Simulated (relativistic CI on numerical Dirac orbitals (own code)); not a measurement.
# Slater and spin-orbit integrals, Og⁶³⁺

These numbers are calculated, not measured: Dirac-Coulomb-Breit CI, separate exchange-only KLI orbitals for each configuration, model QED, unscaled Slater integrals (own radial code, finite nucleus).

Slater integrals F^k, G^k are unscaled and averaged over j, outside the closed core [Ar] 3d10; ζ comes from projecting the Hamiltonian with its Breit term on Σ l·s of the shell.

- 4s2 4p6 4d10 4f9: F^2(4f,4f) = 495090, F^4(4f,4f) = 325070, F^6(4f,4f) = 238510, ζ(4f) = 125100 cm⁻¹; <r>(4f) = 0.2154, <r^2>(4f) = 0.05262 (bohr units).
- 4s2 4p6 4d9 4f10: ζ(4d) = 570030, F^2(4f,4f) = 494530, F^4(4f,4f) = 324670, F^6(4f,4f) = 238220, F^2(4d,4f) = 430260, F^4(4d,4f) = 278600, G^1(4d,4f) = 425030, G^3(4d,4f) = 297160, G^5(4d,4f) = 219540, ζ(4f) = 124500 cm⁻¹; <r>(4d) = 0.233, <r^2>(4d) = 0.06235, <r>(4f) = 0.2156, <r^2>(4f) = 0.05272 (bohr units).
- 4s2 4p5 4d10 4f10: ζ(4p) = 6.0565e+06, F^2(4f,4f) = 494650, F^4(4f,4f) = 324760, F^6(4f,4f) = 238280, F^2(4p,4f) = 445520, G^2(4p,4f) = 352460, G^4(4p,4f) = 258240, ζ(4f) = 124300 cm⁻¹; <r>(4p) = 0.2244, <r^2>(4p) = 0.05781, <r>(4f) = 0.2155, <r^2>(4f) = 0.05269 (bohr units).

Averages of the first 8 configurations, taken without configuration mixing, which lowers the lowest level and can move excited configurations by several eV; other configurations of the list can lie among them:

```tsv
Configuration	Parity	States	Average energy above the lowest level (eV)
4s2 4p6 4d10 4f9	odd	2002	133.9
4s2 4p6 4d9 4f10	even	10010	737.7
4s2 4p5 4d10 4f10	odd	6006	1628.6
4s2 4p6 4d10 4f7 5s2	odd	3432	1386.9
4s 4p6 4d10 4f10	even	2002	2642.9
4p6 4d10 4f11	odd	364	5157.8
4p6 4d10 4f10 5s	even	2002	5779.1
4p6 4d10 4f9 5s2	odd	2002	6419.5
```

The calculation behind this took 1.4 s of wall time on one thread (processor not recorded).
